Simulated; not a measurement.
A set of 12 reactions (group exchange), with CCSD(T)/CBS values in kJ/mol:

```tsv
reaction	ΔE
`C[C](C)([GaH2])CO` + `CN1BC1` → `[GaH2][N]1BC1` + `CC(C)(C)CO`	-88.0
`[OH][GeH2][TeH]` + `OCF` → `OC(F)[TeH]` + `[OH][GeH3]`	117.4
`[SiH3][O][ZnH]` + `CCC(C)F` → `F[SiH2][O][ZnH]` + `CCCC`	-225.1
`C[SiH](F)[SiH2]N` + SiH₄ → `N[SiH2][SiH](F)[SiH3]` + CH₄	2.4
`[OH][GeH2][SiH](O)Cl` + `C[SiH3]` → `C[SiH2][SiH](O)Cl` + `[OH][GeH3]`	16.9
`CN[SiH2]N` + `O=CF` → `CN[SiH2]F` + `NC=O`	-129.4
`O[BH][Al]([SiH3])[SiH3]` + SiH₄ → `[SiH3][Al]([SiH3])[SiH3]` + `BO`	-42.6
`N[SiH](F)C[SiH3]` + `C#C/N=C/O` → `N[SiH](F)/N=C/O` + `C#CC[SiH3]`	-81.5
`FC([SiH3])CBr` + `N[SiH3]` → `N[SiH2]C(F)[SiH3]` + `CBr`	-23.5
`CO[SiH2][AlH][CH3]` + `O[SiH](O)F` → `CO[SiH2][Si](O)(O)F` + `[CH3][AlH2]`	10.4
`FC#C[TeH]` + `BNC` → `BNC[TeH]` + `C#CF`	5.6
`[NH2][Al]([NH2])[F]` + `CC(F)[SiH2][SiH3]` → `[NH2][Al]([NH2])[SiH2][SiH3]` + `CC(F)F`	183.5
```

Gas-phase electronic energies from the program, PBE0-D4/def2-TZVP geometries. CCSD(T)/CBS adds triple-zeta CCSD(T) − MP2 to the extrapolated MP2 energy (def2 sets, frozen cores). This one scheme is used for every species. Double bonds are as drawn, so ΔE can hold a change between cis and trans. Functionals use def2-TZVPP. B3LYP here is the variant with VWN-RPA as its local correlation; programs differ in this. def2 core potentials past Kr. For Br, Ga, Ge, Te outer-core shells are correlated without core-valence functions, which leaves a few kJ/mol of doubt a bond. Scalar relativity is left out up to krypton. Each species was taken in one conformer, which may not be the lowest. Close contacts that the SMILES don't draw, and that count in the energies: O···Ga 2.22 Å in `C[C](C)([GaH2])CO`.

Give the mean, mean absolute and largest difference (level minus CCSD(T)/CBS, kJ/mol) for: r2SCAN-D4, PBE0-D4, B3LYP-D4, ωB97X-V, ωB97M-V, B2PLYP, r2SCAN, SCS-MP2/def2-TZVPP, CCSD/def2-TZVPP, CCSD(T)/def2-TZVPP, HF/def2-QZVPP, MP2/def2-QZVPP, SCS-MP2/def2-QZVPP, MP2/CBS(def2). (Best estimate.)

Computed: 
```
             level  mean  mean absolute  largest
         r2SCAN-D4  -0.3            5.0     14.8
           PBE0-D4  -0.4            7.2    -25.0
          B3LYP-D4   0.0            4.1     10.2
           ωB97X-V   0.4            4.3    -13.0
           ωB97M-V   1.4            3.7      7.9
            B2PLYP   0.4            2.2      5.3
            r2SCAN  -0.2            4.9    -14.6
SCS-MP2/def2-TZVPP   1.3            3.2      8.0
   CCSD/def2-TZVPP   0.5            2.6     -5.3
CCSD(T)/def2-TZVPP   0.6            2.6     -7.9
     HF/def2-QZVPP  -1.2            8.1    -21.4
    MP2/def2-QZVPP   0.6            3.8     11.8
SCS-MP2/def2-QZVPP   0.7            3.9     10.2
     MP2/CBS(def2)   0.5            4.1     14.1
```

The largest T1 diagnostic in the set is 0.016, for `[SiH3][O][ZnH]` (customary mark 0.02).

CCSD(T)/CBS is a level of theory with its own doubt, and the functionals carry their triple-zeta basis error, so these figures describe this set and don't rank the functionals.

Wall-clock times of runs on species here (4 to 18 atoms): PBE0-D4/def2-TZVPP single point (46 runs), 0.25 to 6.5 s each on 2 to 4 threads, plus one NVIDIA H100 GPU for 3 of the runs; r2SCAN-D4/def2-TZVPP single point (46 runs), 0.55 to 11 s each on 2 to 4 threads, plus one NVIDIA H100 GPU for 3 of the runs; wB97X-V/def2-TZVPP single point (46 runs), 0.75 to 14 s each on 2 to 4 threads, plus one NVIDIA H100 GPU for 3 of the runs; CCSD(T)/def2-QZVPP single point (10 runs), 4.8 s to 6.2 min each on 2 to 4 threads, plus one NVIDIA H100 GPU for 3 of the runs; MP2/def2-QZVPP single point (32 runs), 3.3 to 40 s each on 2 to 4 threads, plus one NVIDIA H100 GPU for 5 of the runs; PBE0-D4/def2-TZVP vibrational analysis (34 runs), 1.7 s to 3.2 min each on 2 to 4 threads. They ran on various AMD EPYC, Arm Neoverse and Intel Xeon processors (where recorded). Some hosts and some GPUs were shared, and the program was a development build.
